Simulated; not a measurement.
System: SbF, charge 0, multiplicity 3. SMILES: [F][Sb]
Geometry: optimised at B3LYP-D3(BJ)/def2-TZVP.

Wanted: vertical ionisation energy (to the doublet state of charge +1; each state is the SCF solution reached for its spin), in eV. Correlated levels leave the core frozen; radicals and triplets are spin-unrestricted; no spin-orbit term is included. The frozen core is the preceding noble-gas configuration, with the filled d and f shells of earlier blocks. Past Kr the def2 sets carry scalar-relativistic core potentials. Basis-set limits of correlation are two-point, X^-3; Hartree-Fock from the larger set.

```csv
level,program,vertical ionisation energy (eV)
SVWN5/def2-TZVPD,unnamed code,?
r2SCAN/def2-TZVPD,unnamed code,9.00
B3LYP/def2-TZVPD,unnamed code,8.89
PBE0/def2-TZVPD,unnamed code,?
BHLYP/def2-TZVPD,unnamed code,8.93
CCSD(T)/def2-SVPD,unnamed code,8.77
"CCSD(T)/CBS(def2-TZVPPD,def2-QZVPPD)",unnamed code,8.93
```

Task: Complete the blanks.

Result: 
- SVWN5/def2-TZVPD, vertical ionisation energy (eV): 8.91
- PBE0/def2-TZVPD, vertical ionisation energy (eV): 8.95
